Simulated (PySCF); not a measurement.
From one molecule to another.

First species: Β–propiolactone, C₃H₄O₂.
Numbering: `[O:1]=[C:2]1[CH2:3][CH2:4][O:5]1` (hydrogens: H6, H7 on C3; H8, H9 on C4)

Geometry (PBE0-D3(BJ)/def2-SVP, Å), atoms numbered from 1 in this order:
```
atom  x, y, z in Å
O1     1.9338   -0.6767   -1.1472
C2     0.9104   -0.4493   -0.5948
C3     0.2751    0.7008    0.1741
C4    -0.9010   -0.2679    0.2871
O5    -0.1681   -1.2669   -0.4577
H6     0.7974    0.9584    1.1057
H7     0.1153    1.6086   -0.4236
H8    -1.8209    0.0203   -0.2414
H9    -1.1421   -0.6272    1.2978
```

Second species: NbSeCl3 (singlet state).
Cartesian coordinates in Å at the PBE0-D3(BJ)/def2-SVP level; atoms count from 1:
```
atom  x, y, z in Å
Nb1    0.0014    0.0095   -0.0231
Se2   -0.0172   -0.2368    2.2148
Cl3    2.1569    0.0716   -0.7262
Cl4   -1.1052    1.9300   -0.5062
Cl5   -1.0360   -1.7744   -0.9593
```

Levels: PBE0/def2-SVPD for dipole moment, HOMO energy, LUMO energy, HOMO–LUMO gap and static isotropic polarisability; TDDFT PBE0/def2-SVPD for lowest singlet excitation; TDA PBE0/def2-SVPD for lowest triplet excitation (Tamm–Dancoff); PBE0-D3(BJ)/def2-SVP for rotational constant A and rotational constant C. Geometries: PBE0-D3(BJ)/def2-SVP. Each species is one conformer at its optimised geometry, gas phase (atoms past krypton carry core potentials, spin–orbit coupling is left out). Electronic properties by PySCF.

Values for the first species:

```
Dipole moment                            : 4.32 D
HOMO energy                              : -8.35 eV
LUMO energy                              : -0.02 eV
HOMO–LUMO gap                            : 8.33 eV
Lowest singlet excitation                : 6.02 eV
Lowest triplet excitation (Tamm–Dancoff) : 5.48 eV
Static isotropic polarisability          : 40.6 au
Rotational constant A                    : 12.568 GHz
Rotational constant C                    : 3.916 GHz
```

Problem. Estimate the same properties for the second species, and the change in each.

Solution. 
```
                                property       first     second  second less first
                           dipole moment      4.32 D     0.22 D            -4.10 D
                             HOMO energy    -8.35 eV   -8.12 eV           +0.23 eV
                             LUMO energy    -0.02 eV   -3.55 eV           -3.53 eV
                           HOMO–LUMO gap     8.33 eV    4.57 eV           -3.76 eV
               lowest singlet excitation     6.02 eV    2.95 eV           -3.07 eV
lowest triplet excitation (Tamm–Dancoff)     5.48 eV    2.47 eV           -3.01 eV
         static isotropic polarisability     40.6 au   112.7 au           +72.1 au
                   rotational constant A  12.568 GHz  1.039 GHz        -11.529 GHz
                   rotational constant C   3.916 GHz  0.759 GHz         -3.157 GHz
```

On the first: The vertical singlet–triplet gap S1 − T1 is 0.54 eV (TDDFT singlet less Tamm–Dancoff triplet; S1: HOMO→LUMO, weight 0.98; T1: HOMO→LUMO, weight 0.97). In atomic units the dipole is 1.70 e·bohr (1 au = 2.5417 D).

On the second: S1 lies 1.62 eV below the HOMO–LUMO gap. The 10 singlets span 2.95 to 4.40 eV, and their oscillator strengths add up to 0.03. Atoms past krypton carry effective core potentials; spin–orbit coupling is left out.

Wall-clock times with 5 to 9 atoms in the input: TDDFT PBE0/def2-SVPD (2 runs), 27 to 43 s each; PBE0-D3(BJ)/def2-SVP geometry optimisation (2 runs), 30 s to 2.1 min each. They ran on one thread (processor not recorded). This isn't a like-for-like benchmark.
